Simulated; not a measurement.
**Match the barriers**

Saddle point of CH$_{10}$AlNSi, closed shell (CH₆AlN ([CH3][AlH][NH2]) + SiH₄ → CH₈AlNSi ([CH3][Al]([NH2])[SiH3]) + H₂; bonds formed: Al1–Si6, H2–H5; bonds broken: Al1–H2, H5–Si6), PBE0-D4/def2-TZVP structure:

Al1  (-0.288, 0.307, 0.559)
H2  (-1.672, 0.938, -0.262)
C3  (1.160, 1.605, 0.535)
N4  (-0.857, -0.797, 1.830)
H5  (-1.164, 0.220, -0.889)
Si6  (0.008, -1.093, -1.663)
H7  (1.207, 2.130, -0.422)
H8  (2.127, 1.122, 0.700)
H9  (1.025, 2.348, 1.326)
H10  (-1.791, -0.803, 2.204)
H11  (-0.356, -1.612, 2.141)
H12  (-1.069, -2.018, -2.116)
H13  (1.096, -1.944, -1.086)
H14  (0.574, -0.403, -2.856)
(Å)

Basis: def2-TZVPP, with def2-QZVPP for the basis limit; cores frozen in the correlated methods. B3LYP uses VWN-RPA correlation. Extrapolation: Hartree–Fock as exp(−7.88 √X), correlation as X^−2.97. Four methods, as single points on the PBE0-D4 structures, gave these electronic barriers from the start structure: 1.019, 1.570, 1.797, 2.283 eV.

Problem. The methods were, in alphabetical order, B3LYP-D4, BHLYP-D4, HF, SPW92. Which gave which? (Judge from chemistry; the calculation decides.)

Solution. Computed: SPW92 1.019; B3LYP-D4 1.570; BHLYP-D4 1.797; HF 2.283 eV. For comparison, CCSD(T) at an estimated basis limit (MP2 extrapolated from triple and quadruple zeta, plus CCSD(T) − MP2 in triple zeta) gives 1.660 eV.

The T1 diagnostic stays at or below 0.013.

Labels in which every atom is bracketed show which atoms are joined, not bond orders.

For scale, one of the runs: CCSD(T)/def2-TZVPP, 286 basis functions, launched by `dft run in.yaml --threads 8 --pin off --events-out ev --progress --plain --max-ram 19148MiB`. Hardware: 8 CPU threads of an AMD EPYC 7R43, shared host. Wall time 98 s; peak host memory 8.1 GiB.
